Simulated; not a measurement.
Results of a calculation; reference values are marked as such.
Am+, configuration [Rn] 5f7 7s1. Code: a radial shooting solver on a logarithmic mesh with Libxc functionals. Model: scalar-relativistic Kohn-Sham, PBEsol, spin-polarised, spherical densities, point nucleus; open shells are filled with parallel spins first (spin-orbit coupling, left out, can overturn this in heavy ions).

Unscreened Slater integrals over Kohn-Sham orbitals (hartree). They are taken over the spin-up orbitals. Empty in this configuration: 6d.

integral,value
"F0(7s,7s)",0.24785
"F0(7s,5f)",0.31084
"G3(7s,5f)",0.021524
"F0(7s,6p)",0.30255
"G1(7s,6p)",0.031725
"F0(7s,6s)",0.30995
"G0(7s,6s)",0.012279
"F0(7s,6d)",0.26874
"G2(7s,6d)",0.11086
"F0(5f,5f)",0.69411
"F2(5f,5f)",0.33723
"F4(5f,5f)",0.21763
"F6(5f,5f)",0.15886
"F0(5f,6p)",0.57551
"F2(5f,6p)",0.25918
"G2(5f,6p)",0.18189
"G4(5f,6p)",0.13176
"F0(5f,6s)",0.66442
"G3(5f,6s)",0.21531
"F0(5f,6d)",0.38321
"F2(5f,6d)",0.12002
"F4(5f,6d)",0.063253
"G1(5f,6d)",0.076327
"G3(5f,6d)",0.054140
"G5(5f,6d)",0.039918
"F0(6p,6p)",0.52010
"F2(6p,6p)",0.28324
"F0(6p,6s)",0.57192
"G1(6p,6s)",0.35094
"F0(6p,6d)",0.36951
"F2(6p,6d)",0.16206
"G1(6p,6d)",0.16798
"G3(6p,6d)",0.10429
"F0(6s,6s)",0.65081
"F0(6s,6d)",0.38380
"G2(6s,6d)",0.074719
"F0(6d,6d)",0.30523
"F2(6d,6d)",0.15749
"F4(6d,6d)",0.10301

Derived for the open shells (J is the average intra-shell exchange parameter used in DFT+U). 5f: F4/F2 = 0.645, F6/F2 = 0.471, J = (286 F2 + 195 F4 + 250 F6)/6435 = 0.02775 hartree.

The calculation behind this took 0.57 s on one thread (processor not recorded).
